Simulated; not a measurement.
Consider the redistribution: `[GaH2][NH]B1CS1` + `OBF` → `FB1CS1` + `OB[NH][GaH2]`.

Program: an electronic-structure code. Geometries: PBE0-D4/def2-TZVP. ΔE: electronic, gas phase. CCSD(T)/CBS adds triple-zeta CCSD(T) − MP2 to the extrapolated MP2 energy (def2 sets, frozen cores). This one scheme is used for every species. DFT in def2-TZVPP. B3LYP here is the variant with VWN-RPA as its local correlation; programs differ in this. For Ga outer-core shells are correlated without core-valence functions, which leaves a few kJ/mol of doubt a bond. Scalar relativity is left out up to krypton. One conformer a species, not always the lowest. Close contacts that the SMILES don't draw, and that count in the energies: Ga···O 2.21 Å in `OB[NH][GaH2]`.

```
             level  ΔE (kJ/mol)
            PBE-D4         50.5
           ωB97X-V         47.3
               PBE         49.4
             B3LYP         52.7
           LC-ωPBE         46.2
     CCSD/def2-SVP         48.7
   CCSD/def2-TZVPP         48.8
CCSD(T)/def2-TZVPP         47.7
```

Question: What does CCSD(T)/CBS give? (Best estimate.)

Answer: Computed: +49.3 kJ/mol. The listed levels differ from it by 1.2, -2.0, 0.1, 3.4, -3.1, -0.6, -0.5, -1.6 kJ/mol.

Largest T1 diagnostic among the species: 0.014.

Leaving LDA and LC-ωPBE aside and taking each functional with its dispersion term where it has one, the values, not all of them listed here, spread over 11.0 kJ/mol, from B97M-V to BLYP-D4. LDA lies −10.2 kJ/mol from PBE without D4. In def2-TZVPP, CCSD(T) changes the Hartree–Fock value by −8.6 kJ/mol (the triples alone add −1.1 kJ/mol) and MP2 changes it by −5.0 kJ/mol. From BLYP to BHLYP (50 % exact exchange), in def2-TZVPP and without D4, ΔE moves by −3.1 kJ/mol.

CCSD(T)/CBS has its own doubt, a few kJ/mol and more with outer-core shells, so smaller differences from it don't rank the levels.

Wall times of runs on species here (5 to 10 atoms): BLYP-D4/def2-TZVPP single point (4 runs), 1.6 to 3.2 s each on 2 threads; LC-wPBE/def2-TZVPP single point (3 runs), 2 to 4.7 s each on 2 threads; B97M-V/def2-TZVPP single point (4 runs), 4.5 to 13 s each on 2 threads; PBE0-D4/def2-TZVP vibrational analysis (4 runs), 33 s to 2.6 min each on 2 threads, plus one NVIDIA H100 GPU for one of the runs. They ran on various AMD EPYC and Arm Neoverse processors (where recorded). Some hosts and some GPUs were shared, and the program was a development build.
